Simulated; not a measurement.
Reactions of C2H3BF2O2, SMILES `CC(=O)OB(F)F`.

Calculated with an electronic-structure code (gas phase, PBE0-D4/def2-TZVP geometries, no zero-point term in ΔE). CCSD(T)/CBS is the MP2 limit (def2-TZVPP, def2-QZVPP) plus CCSD(T) − MP2 in def2-TZVPP, frozen cores. This one scheme is used for every species, atoms too. Functionals use def2-TZVPP. B3LYP here is the variant with VWN-RPA as its local correlation; programs differ in this. Open shells (•) are unrestricted, without spin–orbit coupling. Spin–orbit coupling would lower the free atoms: a little for B, C, F, O. One conformer a species, not always the lowest.

```json
{"reaction": "`CC(=O)OB(F)F` + NH₃ → `NB(F)F` + `CC(=O)O`", "CCSD(T)/CBS(def2) (eV)": "?"}
{"reaction": "`CC(=O)OB(F)F` → `CB(F)F` + `O=C=O`", "CCSD(T)/CBS(def2) (eV)": "0.55"}
{"reaction": "`CC(=O)OB(F)F` + H₂ → `CC(=O)OBF` + H–F", "CCSD(T)/CBS(def2) (eV)": "?"}
{"reaction": "`CC(=O)OB(F)F` → `C[C]=O`• + `[O]B(F)F`•", "CCSD(T)/CBS(def2) (eV)": "4.66"}
{"reaction": "`CC(=O)OB(F)F` → B• + 2 C• + 2 F• + 3 H• + 2 O•", "CCSD(T)/CBS(def2) (eV)": "48.45"}
{"reaction": "`CC(=O)OB(F)F` + `C[Si](Cl)(Cl)Cl` → `FB(F)[Si](Cl)(Cl)Cl` + `COC(C)=O`", "CCSD(T)/CBS(def2) (eV)": "2.25"}
{"reaction": "`CC(=O)OB(F)F` + `C[SiH2]O` → `C[SiH2]OC(C)=O` + `OB(F)F`", "CCSD(T)/CBS(def2) (eV)": "?"}
{"reaction": "`CC(=O)OB(F)F` + `B[Si](F)(F)F` → `FB(F)[Si](F)(F)F` + `BOC(C)=O`", "CCSD(T)/CBS(def2) (eV)": "-0.14"}
{"reaction": "`CC(=O)OB(F)F` + CH₄ → `CB(F)OC(C)=O` + H–F", "CCSD(T)/CBS(def2) (eV)": "1.27"}
{"reaction": "`CC(=O)OB(F)F` + `CC(O)F` → `OC(F)B(F)F` + `COC(C)=O`", "CCSD(T)/CBS(def2) (eV)": "1.85"}
```

Task: Fill in the missing values. (An estimate is asked.)

Result: The calculation gave: `CC(=O)OB(F)F` + NH₃ → `NB(F)F` + `CC(=O)O`: -0.25 eV; `CC(=O)OB(F)F` + H₂ → `CC(=O)OBF` + H–F: +1.12 eV; `CC(=O)OB(F)F` + `C[SiH2]O` → `C[SiH2]OC(C)=O` + `OB(F)F`: -0.41 eV.

Largest T1 diagnostic: 0.019, for `C[C]=O`•.

Wall times of runs on species here (2 to 14 atoms): PBE0-D4/def2-TZVPP single point (24 runs), 0.05 to 10 s each on 2 to 4 threads, plus one NVIDIA H100 GPU for 2 of the runs; PBE0-D4/def2-TZVP vibrational analysis (22 runs), 0.15 s to 4.8 min each on 2 to 4 threads. They ran on various AMD EPYC, Arm Neoverse and Intel Xeon processors (where recorded). Some hosts and some GPUs were shared, and the program was a development build.
